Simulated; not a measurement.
A set of 12 reactions (hydrolysis), with CCSD(T)/CBS values in kJ/mol:

| reaction | ΔE |
| --- | --- |
| `[Cl][Zr]([Cl])([Cl])[Br]` + H₂O → `[OH][Zr]([Cl])([Cl])[Cl]` + HBr | 25.4 |
| `CB(F)[SiH2]O` + H₂O → `O[SiH2]B(O)F` + CH₄ | -145.9 |
| `CC1=CC(C(F)(F)F)=[O+][Ti-]([F])([F])([Cl])[O]1` + H₂O → `CC1=CC(C(F)(F)F)=[O+][Ti-]([OH])([F])([F])[O]1` + HCl | 23.3 |
| `C[O][Ge][SH]` + H₂O → `C[O][Ge][OH]` + H₂S | 1.6 |
| `OCBF` + H₂O → `OBCO` + H–F | -1.6 |
| `CO[SiH](Br)O[SiH3]` + H₂O → `O[SiH](Br)O[SiH3]` + CH₃OH | 5.6 |
| `N=C=C(N)O` + H₂O → `N=C=C(O)O` + NH₃ | 20.5 |
| `N[SiH2][S][GeH3]` + H₂O → `O[SiH2][S][GeH3]` + NH₃ | -40.2 |
| `C[N](C)[Ga]([F])[Br]` + H₂O → `C[N](C)[Ga]([OH])[F]` + HBr | 75.2 |
| `[CH3][GeH]([NH2])[SH]` + H₂O → `[CH3][GeH]([NH2])[OH]` + H₂S | 13.3 |
| `C[Si](N)(F)Cl` + H₂O → `C[Si](N)(O)Cl` + H–F | 41.2 |
| `C=C=CCC` + H₂O → `C=C=CCO` + CH₄ | 41.2 |

Calculated with an electronic-structure code (gas phase, PBE0-D4/def2-TZVP geometries, no zero-point term in ΔE). CBS: MP2 limit from def2 TZ/QZ plus the TZ coupled-cluster correction, frozen cores. This one scheme is used for every species. DFT in def2-TZVPP. B3LYP here is the variant with VWN-RPA as its local correlation; programs differ in this. Elements past krypton have def2 core potentials. For Br, Ga, Ge, Ti, Zr outer-core shells are correlated without core-valence functions, which leaves a few kJ/mol of doubt a bond. Scalar relativity is left out up to krypton. One conformer a species, not always the lowest.

Question: Give the mean, mean absolute and largest difference (level minus CCSD(T)/CBS, kJ/mol) for: PBE-D4, r2SCAN-D4, PBE0-D4, ωB97M-V, B2PLYP, B3LYP, MP2/def2-TZVPP, SCS-MP2/def2-TZVPP, CCSD/def2-TZVPP, CCSD(T)/def2-TZVPP, HF/def2-QZVPP, MP2/def2-QZVPP, SCS-MP2/def2-QZVPP, HF/CBS(def2). (Best estimate.)

Answer: The calculation gave: 
```tsv
level	mean	mean absolute	largest
PBE-D4	-1.1	3.4	-10.6
r2SCAN-D4	-2.9	3.9	-11.4
PBE0-D4	0.0	3.0	7.4
ωB97M-V	-4.2	4.8	-12.3
B2PLYP	-4.8	5.7	-9.8
B3LYP	-6.1	7.8	-15.2
MP2/def2-TZVPP	-1.3	2.1	-5.6
SCS-MP2/def2-TZVPP	-4.2	4.3	-8.9
CCSD/def2-TZVPP	-4.5	4.8	-9.2
CCSD(T)/def2-TZVPP	-3.5	3.5	-5.1
HF/def2-QZVPP	-6.2	9.6	-14.9
MP2/def2-QZVPP	0.9	2.2	5.5
SCS-MP2/def2-QZVPP	-2.2	2.4	-6.2
HF/CBS(def2)	-6.1	9.6	-14.9
```

The largest T1 diagnostic in the set is 0.021, for `CC1=CC(C(F)(F)F)=[O+][Ti-]([F])([F])([Cl])[O]1` (customary mark 0.02).

CCSD(T)/CBS is a level of theory with its own doubt, and the functionals carry their triple-zeta basis error, so these figures describe this set and don't rank the functionals.

Wall times of runs on species here (2 to 19 atoms): PBE-D4/def2-TZVPP single point (32 runs), 0.2 to 10 s each on 2 to 11 threads, plus one NVIDIA H100 GPU for 5 of the runs; CCSD(T)/def2-QZVPP single point (10 runs), 0.75 to 87 s each on 2 threads, plus one NVIDIA H100 GPU for 2 of the runs; MP2/def2-QZVPP single point (22 runs), 5.5 to 70 s each on 2 to 11 threads, plus one NVIDIA H100 GPU for 5 of the runs; PBE0-D4/def2-TZVP vibrational analysis (23 runs), 0.8 s to 6.4 min each on 2 to 4 threads, plus one NVIDIA H100 GPU for one of the runs. They ran on various AMD EPYC, Arm Neoverse and Intel Xeon processors (where recorded). Some hosts and some GPUs were shared with other jobs. The program was a development build.
